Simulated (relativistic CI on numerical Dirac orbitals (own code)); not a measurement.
# Mt41+: sensitivity of the levels to the model

Base calculation: Dirac-Coulomb-Breit CI, orbitals from a KLI potential per configuration, model QED, unscaled Slater integrals.

Configuration list (outside the closed core [Kr] 4d10): 4f14.5s2.5p6, 4f14.5s2.5p5.5d, 4f14.5s2.5p5.5f, 4f14.5s.5p6.5d, 4f14.5s2.5p5.5g, 4f14.5s.5p6.5f, 4f14.5s2.5p5.6s, 4f14.5s.5p6.5g, 4f14.5s2.5p5.6p, 4f14.5s2.5p5.6d, 4f14.5s.5p6.6s, 4f13.5s2.5p6.5d, 4f14.5s2.5p5.6f, 4f14.5s.5p6.6p, 4f14.5p6.5d.5f, 4f14.5p6.5d2, 4f14.5p5.5d3, 4f14.5p5.5d2.5f, 4f14.5p5.5d2.5g, 4f14.5p5.5d2.6s, 4f14.5p6.5f2, 4f14.5p5.5d.5f2, 4f14.5p5.5f3, 4f14.5p5.5f2.5g, 4f14.5p5.5f2.6s, 4f14.5p6.5g2, 4f14.5p5.5d.5g2, 4f14.5p5.5f.5g2, 4f14.5p5.5g3, 4f14.5p5.5g2.6s. Double excitations out of closed p, d and f shells are left out; levels of such configurations are missing from the list, as are those of other unlisted configurations, and high levels can miss mixing partners. These lack a partner that the ground configuration has and come out too high: 4f14.5s2.5p5.6p, 4f14.5s2.5p5.6d, 4f13.5s2.5p6.5d, 4f14.5s2.5p5.6f.

The lowest level and the first level of each name with at least 55 % of one term (blank where a level has no safe partner in the second run):

| Level | Base (eV) | Shift (eV) |
| --- | --- | --- |
| 4f14.5s2.5p6 1S_0 | 0.000 | 0.000 |
| 4f14.5s2.5p5.5d 3P°_0 | 151.243 | -0.146 |
| 4f14.5s2.5p5.5d 3P°_1 | 156.094 | -0.146 |
| 4f14.5s2.5p5.5d 3F°_3 | 157.839 | -0.147 |
| 4f14.5s2.5p5.5d 3F°_4 | 190.435 | -0.144 |
| 4f14.5s2.5p5.5d 3D°_3 | 197.128 | -0.144 |
| 4f14.5s2.5p5.5d 1P°_1 | 213.122 | -0.143 |
| 4f14.5s2.5p5.5d 3F°_2 | 370.927 | -0.135 |
| 4f14.5s2.5p5.5f 3D_1 | 390.219 | -0.303 |
| 4f14.5s2.5p5.5f 3D_2 | 394.978 | -0.304 |
| 4f14.5s2.5p5.5f 3G_4 | 396.140 | -0.306 |
| 4f14.5s2.5p5.5f 3G_5 | 403.437 | -0.304 |
| 4f14.5s2.5p5.5f 3F_4 | 409.200 | -0.304 |
| 4f14.5s2.5p5.5f 1D_2 | 412.297 | -0.303 |

At this charge energies of transitions that change n are usually good to better than 1 %, and those within a shell (Δn = 0) to a few per cent.

One thing was changed in a second run, which moved the levels as shown. Which?
A. configuration mixing switched off
B. QED terms removed
C. one mean potential for all configurations
D. non-relativistic limit
E. Breit term removed

C. One mean potential for all configurations. One potential for all configurations removes the relaxation of the orbitals, which moves whole configurations and changes the integrals a little.

LS names give the leading component of a level, which can be under half, so a name can repeat, a term be missing and a line seem to break the LS rules.

Of two timed runs behind this, the shorter took 3.7 s of wall time and the longer 4.9 s, on one thread of Intel Xeon 6975P-C (Granite Rapids). The hosts were shared with other jobs, which can slow a run.
